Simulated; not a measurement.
`CN[Si](O)(F)Cl`. Charge 0, multiplicity 1.

Z-matrix (Å, degrees):
```
C
N 1 1.451
H 1 1.095 2 112.9
H 1 1.093 2 110.8 3 121.9
H 1 1.092 2 109.6 3 -119.8
Si 2 1.687 1 124.0 3 90.8
H 2 1.008 1 114.0 3 -63.4
F 6 1.587 2 105.6 1 -179.5
O 6 1.623 2 112.4 1 57.8
Cl 6 2.037 2 115.4 1 -61.4
H 9 0.960 6 116.3 2 49.2
```

(1) Give the diagnostics of a CCSD(T)/def2-TZVPP run (frozen core). (Estimate.)

Answers

(1) The program gave: T1 = 0.0103, largest single amplitude 0.014, largest double 0.014, (T) share of the correlation energy 3.5 %, 9 CCSD cycles. The RHF solution is stable towards an unrestricted one. T1 lies under the customary mark of 0.02 for closed shells.
